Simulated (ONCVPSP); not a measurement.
Building the ONCV potential for rhenium (Re) (PW91, scalar-relativistic).

* Element: Re (Z = 75)
* Generator: ONCVPSP 4.0.1
* Type: optimised norm-conserving Vanderbilt (ONCV)
* Functional: PW91
* Relativity: scalar-relativistic
* Frozen core: [Kr] 4d10 4f14 5s2
* Valence charge: 13
* Reference configuration: 5p6 5d5 6s2
* Partial waves: 6s: rc 2.45 bohr, ncon 4, nbas 8, qcut 2.3 1/bohr, 2 projectors, debl 3.2 Ha; 5p: rc 2.00 bohr, ncon 4, nbas 7, qcut 6.7 1/bohr, 2 projectors, debl 1.9 Ha; 5d: rc 2.10 bohr, ncon 4, nbas 9, qcut 7.4 1/bohr, 2 projectors, debl 1.8 Ha
* Local potential: polynomial inside 1.75 bohr (lpopt 5, dvloc0 6 Ha)
* Core correction: Teter function, fcfact 3, rcfact 1.05

Question: Estimate the cutoffs (Ha) at which the residual kinetic energy of the hardest occupied pseudo-wave falls to 1 and 0.1 mHa per electron.

Answer: 16 Ha and 25 Ha.

Question: What does a ghost test show?

Answer: No bound ghost flagged; GHOST(+) flagged for s at 98.6 eV.

Question: Tests: 5p6 5d5 6s1; 5p6 5d5 6s0; 5p6 5d4 6s0; 5p5 5d5 6s2. Which has the largest error in its energy relative to the reference configuration, and how large is it?

Answer: 5p5 5d5 6s2, with -244 meV (all-electron minus pseudo) on +52.99 eV.

Cost: the ONCVPSP run behind this needed 4.7 s (wall time) on one thread (processor not recorded).
